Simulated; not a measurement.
Results of a calculation; reference values are marked as such.
All-electron atom: Th53+ in [Kr] 4d1. Code: a radial shooting solver on a logarithmic mesh with Libxc functionals. Model: non-relativistic Kohn-Sham, LB94 model potential, spin-polarised, spherical densities, point nucleus; open shells are filled with parallel spins first (spin-orbit coupling, left out, can overturn this in heavy ions); relativity is left out, which matters for an element this heavy.

Unscreened Slater integrals over Kohn-Sham orbitals (eV). They are taken over the spin-up orbitals.

\begin{tabular}{lr}
integral & value \\ \hline
F0(4d,4d) & 77.170 \\
F2(4d,4d) & 39.292 \\
F4(4d,4d) & 26.834 \\
F0(4d,4p) & 75.203 \\
F2(4d,4p) & 38.297 \\
G1(4d,4p) & 45.884 \\
G3(4d,4p) & 29.860 \\
F0(4d,4s) & 74.517 \\
G2(4d,4s) & 34.723 \\
F0(4d,3d) & 98.273 \\
F2(4d,3d) & 30.135 \\
F4(4d,3d) & 15.326 \\
G0(4d,3d) & 9.3203 \\
G2(4d,3d) & 12.141 \\
G4(4d,3d) & 9.6738 \\
F0(4p,4p) & 73.690 \\
F2(4p,4p) & 38.393 \\
F0(4p,4s) & 73.064 \\
G1(4p,4s) & 48.940 \\
F0(4p,3d) & 93.604 \\
F2(4p,3d) & 26.793 \\
G1(4p,3d) & 8.5985 \\
G3(4p,3d) & 8.7069 \\
F0(4s,4s) & 72.514 \\
F0(4s,3d) & 91.852 \\
G2(4s,3d) & 8.0661 \\
F0(3d,3d) & 174.08 \\
F2(3d,3d) & 89.884 \\
F4(3d,3d) & 58.110 \\
\end{tabular}

Derived for the open shells (J is the average intra-shell exchange parameter used in DFT+U). 4d: Racah B = F2/49 - 5 F4/441 = 0.4976 eV, C = 35 F4/441 = 2.130 eV, C/B = 4.28, F4/F2 = 0.683, J = (F2 + F4)/14 = 4.723 eV.

The run behind this took 0.14 s of wall time on one thread (processor not recorded).
